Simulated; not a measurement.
Question: The table gives one normalised radial function P(r) = r R(r) of Np79+ in [Ne] 3s2 3p2 (r in bohr). All-electron calculation, scalar-relativistic Kohn-Sham, LB94 model potential, spin-polarised, spherical densities, finite nucleus; open shells are filled with parallel spins first (spin-orbit coupling, left out, can overturn this in heavy ions); Fermi nuclear charge, rms radius 5.7436 fm. Program: a radial shooting solver on a logarithmic mesh with Libxc functionals.

| r | P |
|---|---|
| 0.00092 | 0.0366 |
| 0.001133 | 0.0510 |
| 0.001406 | 0.0720 |
| 0.001745 | 0.1014 |
| 0.002165 | 0.1427 |
| 0.002666 | 0.1978 |
| 0.003309 | 0.2769 |
| 0.004107 | 0.3860 |
| 0.005056 | 0.5283 |
| 0.006275 | 0.7261 |
| 0.007788 | 0.9873 |
| 0.009589 | 1.3095 |
| 0.0119 | 1.7250 |
| 0.01477 | 2.2201 |
| 0.01833 | 2.7748 |
| 0.02257 | 3.3221 |
| 0.02801 | 3.8292 |
| 0.03477 | 4.1701 |
| 0.0428 | 4.2358 |
| 0.05312 | 3.9521 |
| 0.06593 | 3.3100 |
| 0.08118 | 2.4593 |
| 0.1007 | 1.5363 |
| 0.125 | 0.7833 |
| 0.1552 | 0.3106 |
| 0.1911 | 0.0949 |
| 0.2371 | 0.0190 |
| 0.2943 | 0.0024 |
| 0.3624 | 0.0002 |
| 0.4497 | 0.0000 |

Which n and l does it have? It may be an empty orbital.

Answer: n = 2, l = 1: the number of nodes gives n - l - 1 = 0, the rise at small r (about r^(l+1), flatter next to the nucleus through relativity) gives l, and the extent must fit the shell. The curve is that of 2p up; the table hardly tells the two spins apart. 2p up: eigenvalue -25960 eV, 0 radial nodes, <r> = 0.0519 bohr, 90 % of the charge inside 0.0847 bohr.

Cost: the run behind this took 0.22 s of wall time on one thread (processor not recorded).
